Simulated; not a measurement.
Values are calculated unless marked as measured or tabulated.
Mn II, 24 electrons, occupied as [Ar] 3d5 4s1.

Level of theory: scalar-relativistic Kohn-Sham, BLYP, spin-unpolarised, spherical densities, finite nucleus; Fermi nuclear charge, rms radius 3.7057 fm (a radial shooting solver on a logarithmic mesh with Libxc functionals).

Energy parts (hartree):
total: -1158.29423
kinetic: 1171.14307
electron-nucleus: -2757.59174
Hartree: 480.20776
exchange-correlation: -52.05332

Orbitals (lengths in bohr, moments of r in powers of bohr; <r^-3> diverges for s and p1/2):
orbital  occ.  eigenvalue (hartree)  <r^-3>
1s          2             -236.6683       -
2s          2             -27.64103       -
2p          6             -23.46909   418.8
3s          2              -3.44981       -
3p          6              -2.30339   51.47
3d          5              -0.54601   4.105
4s          1              -0.43908       -

The highest occupied level is 4s at -11.948 eV. The density falls to 0.001 e/bohr^3 at r = 3.95 bohr.

The calculation behind this took 0.09 s on one thread (processor not recorded).
